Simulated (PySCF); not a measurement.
**Telling isomers of C$_{10}$H$_{10}$O apart by NMR**

A single conformation, no relativistic terms, gas phase, rapidly exchanging positions averaged. PBE0/pcSseg-1 with gauge-including orbitals; GFN2-xTB structure; PySCF.

Scale: 1H and 13C vs TMS (reference shieldings calculated alike). Where no couplings were computed, multiplicities follow the n + 1 count of equivalent neighbours, and m marks all less simple cases (inequivalent or close neighbours, rings, F or P nearby). Shifts are as computed. Against solution values, carbons near 30 ppm lie about +3 ppm off and those near 130 ppm about +5 ppm. Of 1211 compounds with measured shifts, 218 miss one by over three times the rms of a fit or turn the order of signals round; such compounds aren't used in these exercises.

(1) Tabulate the signals of `C#Cc1ccc(OC)c(C)c1`, `C=C/C=C/C(=C)c1ccco1`, `C=Cc1cccc(C(C)=O)c1`, `C[C@H]1CC(=O)c2ccccc21` and their relative energies.

(2) What is the quickest way to tell C#Cc1ccc(OC)c(C)c1 from C[C@H]1CC(=O)c2ccccc21?

(3) What is the quickest way to tell C=Cc1cccc(C(C)=O)c1 from C[C@H]1CC(=O)c2ccccc21?

(4) What is the quickest way to tell C=C/C=C/C(=C)c1ccco1 from C[C@H]1CC(=O)c2ccccc21?

## Answers

(1) 
```json
{"SMILES": "C#Cc1ccc(OC)c(C)c1", "carbon types": "4×C 4×CH 2×CH3", "δC": "165.0, 141.0, 138.4, 133.1, 118.3, 111.8, 89.4, 84.8, 56.0, 20.1", "δH": "7.71 (d, 1H), 7.70 (s, 1H), 6.69 (d, 1H), 4.00 (s, 3H), 2.66 (s, 1H), 2.34 (s, 3H)", "E rel. (kcal/mol)": "59.8"}
{"SMILES": "C=C/C=C/C(=C)c1ccco1", "carbon types": "2×C 6×CH 2×CH2", "δC": "158.6, 146.8, 145.8, 144.2, 141.6, 140.6, 126.1, 122.5, 118.1, 117.1", "δH": "7.54 (m, 1H), 6.99 (m, 1H), 6.75 (m, 1H), 6.73 (m, 1H), 6.72 (m, 1H), 6.62 (d, 1H), 5.94 (br s, 1H), 5.60 (m, 1H), 5.55 (m, 1H), 5.51 (br s, 1H)", "E rel. (kcal/mol)": "63.3"}
{"SMILES": "C=Cc1cccc(C(C)=O)c1", "carbon types": "3×C 5×CH 1×CH2 1×CH3", "δC": "200.2, 144.6, 142.2, 140.5, 137.4, 134.0, 133.4, 132.5, 119.7, 28.8", "δH": "8.40 (s, 1H), 8.24 (d, 1H), 7.90 (d, 1H), 7.71 (m, 1H), 7.00 (m, 1H), 6.32 (m, 1H), 5.71 (m, 1H), 2.64 (s, 3H)", "E rel. (kcal/mol)": "21.6"}
{"SMILES": "C[C@H]1CC(=O)c2ccccc21", "carbon types": "3×C 5×CH 1×CH2 1×CH3", "δC": "208.9, 167.3, 141.6, 139.8, 132.4, 131.2, 130.6, 48.3, 36.0, 25.8", "δH": "8.22 (d, 1H), 7.85 (m, 1H), 7.79 (m, 1H), 7.70 (m, 1H), 3.40 (m, 1H), 2.98 (m, 1H), 2.19 (m, 1H), 1.29 (d, 3H)", "E rel. (kcal/mol)": "0.0"}
```

Energies are electronic energies at PBE0/pcSseg-1 on these geometries, without zero-point or thermal terms, each for the one conformer computed, which needn't be the lowest.

(2) Both give the same number of carbon signals, but DEPT or the intensities differ. The first has an alkyne carbon (C) at 89.4 ppm, the second an sp3 CH2 α to a carbonyl at 48.3 ppm. Their most deshielded carbons lie at 165.0 and 208.9 ppm. In the proton spectra the most deshielded non-exchanging signals are 7.71 (d, 1H) and 8.22 (d, 1H).

(3) Both give the same number of carbon signals, with the same numbers of each carbon type, so the positions decide. The first has a terminal =CH2 carbon at 119.7 ppm, the second an sp3 CH2 α to a carbonyl at 48.3 ppm. Their most deshielded carbons lie at 200.2 and 208.9 ppm.

(4) Both give the same number of carbon signals, but DEPT or the intensities differ. The first has a terminal =CH2 carbon at 126.1 ppm, the second an sp3 CH2 α to a carbonyl at 48.3 ppm. Their most deshielded carbons lie at 158.6 and 208.9 ppm. In the proton spectra the most deshielded non-exchanging signals are 7.54 (m, 1H) and 8.22 (d, 1H).

Cost: 4 timed runs behind this (PBE0/pcSseg-1 NMR shielding; inputs of 21 atoms) took 35 s to 2.9 min of wall time each, on one thread of AMD EPYC 9R45 or Arm Neoverse N1 (where recorded). Some hosts were shared, so the times are rough.
